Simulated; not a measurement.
The gradient vanishes at this geometry of C2H7NSi (point group Cs).

```xyz
11

Si     0.9132    -0.1842     0.8057
N     -0.7098    -0.5992     0.5458
C     -1.4979    -0.1552    -0.5991
C      1.8530     0.7988    -0.2163
H      1.3948    -0.8014     2.0507
H     -1.1925    -1.1889     1.2041
H     -2.5074    -0.5579    -0.5329
H     -1.0585    -0.4960    -1.5392
H     -1.5696     0.9342    -0.6326
H      2.8850     1.0013     0.0452
H      1.4897     1.2487    -1.1315
```
Charge 0, spin multiplicity 1.

Problem. Is this stationary point a minimum or a saddle point for frozen-core MP2/def2-TZVP, restricted as run? Give the evidence from the Hessian.

Solution. First-order saddle, 188i cm⁻¹. Harmonic wavenumbers (cm⁻¹): 188i, 144, 170, 192, 359, 384, 579, 668, 685, 753, 886, 1025 (the lowest ones). The lowest imaginary mode moves mainly H6, H7, H9, H8. Stepping along it and relaxing lowers the energy by 0.58 kcal/mol: the bonds are kept (that point against this one: another conformation, H–C–N–Si torsions 13/107/132° against 60/180°), and the point group is then C1 (minimum). Another start of this set ends 24.0 kcal/mol lower than the final point (C=C[SiH2]N; C1).
